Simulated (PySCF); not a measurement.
# How methods differ on the ionisation energy of U⁷⁴⁺

U⁷⁴⁺ [Ar] (1S) → U⁷⁵⁺ [Ne] 3s2 3p5 (2P), as a difference of total energies. Computed with PySCF 2.14 in an even-tempered Gaussian basis (17 s from 25 bohr⁻², ratio 2.5; 13 p from 33 bohr⁻², ratio 2.5; 4 d from 130 bohr⁻², ratio 2.7; 4 f from 200 bohr⁻², ratio 2.7), with scalar relativity by spin-free X2C-1e. Correlated levels: outer shells: 1s2 frozen; virtual orbitals above 40 to 60 times the deepest correlated orbital energy dropped. The calculations carry no spin-orbit coupling.

```
                method  ionisation energy (eV)
                   UHF                 10021.3
    MP2 (outer shells)                 10022.6
SCS-MP2 (outer shells)                 10022.4
   CCSD (outer shells)                 10022.6
CCSD(T) (outer shells)                 10022.6
```

A first-order spin-orbit estimate (lowest level to lowest level, LS coupling) adds -300.3 eV.

Breit and QED terms and the two-electron picture change are absent.

For comparison: 9720 ± 90 eV (theoretical estimate listed by NIST; NIST Atomic Spectra Database, ionization energies).
